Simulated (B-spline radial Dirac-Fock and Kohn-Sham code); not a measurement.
# Elastic scattering of 1.1 keV electrons by atomic polonium

Level of theory: relativistic (Dirac) partial waves in the static field of the Dirac-Fock atom with Furness-McCarthy exchange, without polarisation or absorption potentials; a B-spline atomic structure program.

```
θ (°)  dσ/dΩ (a₀²/sr)  Sherman function
    0             193             0.000
  0.5             191             0.000
    1             186             0.000
    2             168             0.000
    4             114             0.000
    8            35.9            -0.001
   12            11.7            -0.002
   16            4.97            -0.001
   24            1.55             0.016
   32           0.797             0.028
   45           0.307            -0.042
   60           0.131            -0.087
   75           0.174             0.134
   90          0.0524             0.331
  105          0.0466            -0.348
  120           0.258            -0.077
  135           0.146            -0.034
  150          0.0576            -0.187
  165           0.698            -0.027
  180            1.22             0.000
```

The total elastic cross section is 11.0 a₀², the first transport cross section 2.39 a₀² and the second, weighted with (3/2) sin²θ, 2.27 a₀². The mean deflection is ⟨1 − cos θ⟩ = 0.217, and 9.3 % of the collisions scatter beyond 90°.

On this grid of angles the cross section has minima near 60°, 105°, 150°, from interference among the few low partial waves with large phase shifts.

Values without a named source are computed, but for edge energies of neutral atoms, which are taken from tables.
